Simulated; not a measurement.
The polonium ion Po9+, configuration [Xe] 4f14 5d7.

All-electron calculation, scalar-relativistic Kohn-Sham, SCAN, spin-polarised, spherical densities, finite nucleus; open shells are filled with parallel spins first (spin-orbit coupling, left out, can overturn this in heavy ions); meta-GGA in the generalised Kohn-Sham scheme; Fermi nuclear charge, rms radius 5.5628 fm. Program: a radial shooting solver on a logarithmic mesh with Libxc functionals.

Energy parts (eV):
part                       energy
total                  -603184.12
kinetic                 686214.67
electron-nucleus      -1498847.70
Hartree                 220321.68
exchange-correlation    -10872.77

Orbitals (lengths in bohr, moments of r in powers of bohr; <r^-3> diverges for s and p1/2):
orbital,occ.,eigenvalue (eV),<r^4>,<r^-3>,<r^2>
1s up,1,-93459.18,3.138e-07,-,0.0003356
1s down,1,-93459.16,3.138e-07,-,0.0003356
2s up,1,-17014.01,0.00004475,-,0.005071
2s down,1,-17013.69,0.00004475,-,0.005071
2p up,3,-14533.77,0.00003778,32590,0.004358
2p down,3,-14533.44,0.00003779,32590,0.004358
3s up,1,-4247.835,0.001595,-,0.03252
3s down,1,-4247.682,0.001594,-,0.03252
3p up,3,-3538.042,0.001804,7638,0.03393
3p down,3,-3537.850,0.001803,7639,0.03392
3d up,5,-2833.706,0.001390,910.4,0.02817
3d down,5,-2833.377,0.001390,910.3,0.02817
4s up,1,-1100.309,0.03413,-,0.1541
4s down,1,-1099.723,0.03412,-,0.1542
4p up,3,-866.6148,0.04600,1905,0.1769
4p down,3,-866.0897,0.04592,1904,0.1769
4d up,5,-601.6614,0.06091,203.0,0.1973
4d down,5,-601.0497,0.06064,202.9,0.1971
4f up,7,-311.9023,0.08915,42.31,0.2171
4f down,7,-311.1759,0.08776,42.40,0.2160
5s up,1,-309.4031,0.7257,-,0.7184
5s down,1,-305.8263,0.7149,-,0.7126
5p up,3,-241.3272,1.155,392.4,0.9008
5p down,3,-237.3115,1.147,397.5,0.8963
5d up,5,-161.5081,2.381,33.99,1.271
5d down,2,-157.5379,2.426,34.00,1.279

The highest occupied level is 5d down at -157.54 eV. The density falls to 0.001 e/bohr^3 at r = 2.42 bohr. For comparison, the ionisation energy in NIST's Atomic Spectra Database is 166 eV (theoretical). In exact Kohn-Sham theory the highest level is minus the ionisation energy; the functional's error, spin-orbit coupling or QED terms that a run lacks, the filling of open shells and the uncertainty of a tabulated value can all part the two. Spin moment in Bohr magnetons: 3. The spin density at the nucleus is -33.50 e/bohr^3 (1s -1.20, 2s -1.45, 3s -0.23, 4s 11.54, 5s -42.16). The electron density at the nucleus is 3.486e+06 e/bohr^3 (large components only). Summed over all electrons, <r^2> = 22.69 bohr^2, which gives a Langevin (diamagnetic) susceptibility term of -18 x 10^-6 cm^3/mol.

Run time: the calculation behind this took 0.31 s of wall time on one thread (processor not recorded).
